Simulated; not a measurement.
Reactions of `N[SiH](F)CF`.

Calculated with an electronic-structure code (gas phase, PBE0-D4/def2-TZVP geometries, no zero-point term in ΔE). CCSD(T)/CBS is the MP2 limit (def2-TZVPP, def2-QZVPP) plus CCSD(T) − MP2 in def2-TZVPP, frozen cores. This one scheme is used for every species. Functionals use def2-TZVPP. For V outer-core shells are correlated without core-valence functions, which leaves a few kJ/mol of doubt a bond. Scalar relativity is left out up to krypton. One conformer a species, not always the lowest. Close contacts that the SMILES don't draw, and that count in the energies: Cl···B 2.32 Å in `CB([SiH3])CCl`.

```tsv
reaction	CCSD(T)/CBS(def2) (eV)
`N[SiH](F)CF` + HCl → `FC[SiH](F)Cl` + NH₃	-0.34
`N[SiH](F)CF` + H₂O → `N[SiH](F)CO` + H–F	-0.04
`N[SiH](F)CF` + `C#C` → `C#C[SiH](F)CF` + NH₃	0.33
`N[SiH](F)CF` + `[CH3][V](=[O])([Cl])[Cl]` → `C[SiH](F)CF` + `[NH2][V](=[O])([Cl])[Cl]`	-0.30
`N[SiH](F)CF` + `C#CC(=N)Cl` → `C#C[SiH](F)CF` + `N=C(N)Cl`	?
`N[SiH](F)CF` → `NCF` + `F[SiH]`	3.00
`N[SiH](F)CF` + `CB([SiH3])CCl` → `FC[SiH](F)CCl` + `CB(N)[SiH3]`	-0.57
`N[SiH](F)CF` + `NB(F)S` → `N[Si](N)(F)CF` + `FBS`	?
`N[SiH](F)CF` → `[CH]F` + `N[SiH2]F`	3.97
`N[SiH](F)CF` → `FC(F)N[SiH3]`	?
```

**Question.** Fill in the missing values. (An estimate is asked.)

**Answer.** The calculation gave: `N[SiH](F)CF` + `C#CC(=N)Cl` → `C#C[SiH](F)CF` + `N=C(N)Cl`: +0.20 eV; `N[SiH](F)CF` + `NB(F)S` → `N[Si](N)(F)CF` + `FBS`: +0.31 eV; `N[SiH](F)CF` → `FC(F)N[SiH3]`: +2.24 eV.

Largest T1 diagnostic: 0.032, for `[NH2][V](=[O])([Cl])[Cl]`, so its coupled-cluster energy is less sure.

Wall-clock times of runs on species here (2 to 13 atoms): PBE0-D4/def2-TZVPP single point (25 runs), 0.15 to 14 s each; PBE0-D4/def2-TZVP relaxation (25 runs), 0.65 s to 2.9 min each; MP2/def2-QZVPP single point (16 runs), 6 to 75 s each; PBE0-D4/def2-TZVP vibrational analysis (20 runs), 0.8 s to 5.9 min each. They ran on 2 to 4 threads of various AMD EPYC, Arm Neoverse and Intel Xeon processors (where recorded). Some hosts were shared, so the times are rough. The program was a development build.
